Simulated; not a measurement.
CH8InNSiTe, SMILES `[CH3][In]([NH2])[SiH2][TeH]`. Charge 0, multiplicity 1. In, Te: def2 effective core potential.

```xyz
13

C    -1.0777   -2.0319    1.2423
In   -0.1251   -0.4650    0.1240
N    -0.2937   -0.5689   -1.8804
Si    1.1496    1.6484    0.8226
Te    1.4879    3.1369   -1.1715
H    -1.6004   -2.7095    0.5668
H    -1.7920   -1.6103    1.9508
H    -0.3314   -2.5951    1.8048
H    -0.6719   -1.3569   -2.3804
H     0.2177    0.0415   -2.4975
H     0.5045    2.4054    1.9329
H     2.5372    1.3443    1.2742
H    -0.0046    2.7612   -1.7884
```

Question: List the harmonic frequencies (cm⁻¹, unscaled) at PBE0-D4/def2-TZVP. (Estimate.)

Answer: The calculation gave: 25, 36, 48, 83, 101, 114, 131, 237, 272, 353, 371, 418, 508, 528, 602, 648, 662, 694, 720, 736, 927, 1192, 1449, 1451, 1543, 2148, 2189, 2201, 3061, 3152, 3161, 3591, 3701.

Question: Is this a minimum?

Answer: Yes, all 33 modes are real.

Question: Give the ideal-gas thermochemistry at 298.15 K and 1 bar (rigid rotor, harmonic oscillator; point group C1, symmetry number 1).

Answer: Zero-point energy 221.6 kJ/mol; H(298) − E = 254.3 kJ/mol; entropy 477.0 J/(mol·K), of which translation 180.2, rotation 129.7, vibration 167.1; G(298) − E = 112.1 kJ/mol. Modes under 100 cm⁻¹ are hindered rotations or soft bends, so the harmonic entropy is rough.

Question: And at 400, 500, 600, 800 and 1000 K?

Answer: 
```json
{"T (K)": "400", "H − E (kJ/mol)": "271.8", "S (J/mol/K)": "527.2", "G − E (kJ/mol)": "60.9"}
{"T (K)": "500", "H − E (kJ/mol)": "290.7", "S (J/mol/K)": "569.4", "G − E (kJ/mol)": "6.0"}
{"T (K)": "600", "H − E (kJ/mol)": "311.1", "S (J/mol/K)": "606.5", "G − E (kJ/mol)": "-52.8"}
{"T (K)": "800", "H − E (kJ/mol)": "355.1", "S (J/mol/K)": "669.7", "G − E (kJ/mol)": "-180.7"}
{"T (K)": "1000", "H − E (kJ/mol)": "402.7", "S (J/mol/K)": "722.7", "G − E (kJ/mol)": "-320.0"}
```

Wall-clock times of runs on this molecule (13 atoms): PBE0-D4/def2-TZVP vibrational analysis, 2.4 min; PBE0-D4/def2-TZVP relaxation, 2.8 min. They ran on one NVIDIA H100 GPU, with 2 threads of AMD EPYC 7R13. The hosts and some GPUs were shared with other jobs. The program was a development build.
